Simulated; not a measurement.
Consider the redistribution: `O[SiH2]N[SiH](O)F` + `BSC=C` → `O[SiH](F)N[SiH3]` + `C=CSBO`.

Program: an electronic-structure code. Geometries: PBE0-D4/def2-TZVP. ΔE: electronic, gas phase. CBS: MP2 limit from def2 TZ/QZ plus the TZ coupled-cluster correction, frozen cores. DFT in def2-TZVPP. B3LYP here is the variant with VWN-RPA as its local correlation; programs differ in this. Each species was taken in one conformer, which may not be the lowest.

| level | ΔE (kJ/mol) | difference from CCSD(T)/CBS |
| --- | --- | --- |
| PBE-D4 | -4.7 | -9.7 |
| r2SCAN-D4 | 1.6 | -3.4 |
| PBE0-D4 | -1.9 | -6.9 |
| B3LYP-D4 | -0.3 | -5.3 |
| ωB97X-V | 0.7 | -4.3 |
| ωB97M-V | 2.1 | -2.9 |
| B2PLYP | 3.3 | -1.7 |
| PBE | -3.7 | -8.7 |
| r2SCAN | 1.8 | -3.2 |
| PBE0 | -1.1 | -6.1 |
| B3LYP | 1.4 | -3.6 |
| HF/def2-TZVPP | 6.9 | 1.9 |
| MP2/def2-TZVPP | 5.4 | 0.4 |
| SCS-MP2/def2-TZVPP | 5.4 | 0.4 |
| CCSD/def2-TZVPP | 3.7 | -1.3 |
| CCSD(T)/def2-TZVPP | 2.7 | -2.3 |
| HF/def2-QZVPP | 7.7 | 2.7 |
| MP2/def2-QZVPP | 7.0 | 2.0 |
| SCS-MP2/def2-QZVPP | 6.9 | 1.9 |
| HF/CBS(def2) | 7.8 | 2.8 |
| MP2/CBS(def2) | 7.7 | 2.7 |
| CCSD/CBS(def2) | 6.0 | 1.0 |
| CCSD(T)/CBS | 5.0 | 0 |

Largest T1 diagnostic among the species: 0.014.

CCSD(T)/CBS has its own doubt, a few kJ/mol and more with outer-core shells, so smaller differences from it don't rank the levels.

Wall-clock times of runs on species here (9 to 12 atoms): PBE-D4/def2-TZVPP single point (4 runs), 2.3 to 15 s each on 2 to 4 threads, plus one NVIDIA H100 GPU for one of the runs; PBE0-D4/def2-TZVP vibrational analysis, 1.8 min on 2 threads. They ran on various AMD EPYC and Arm Neoverse processors. The hosts and some GPUs were shared, and the program was a development build.
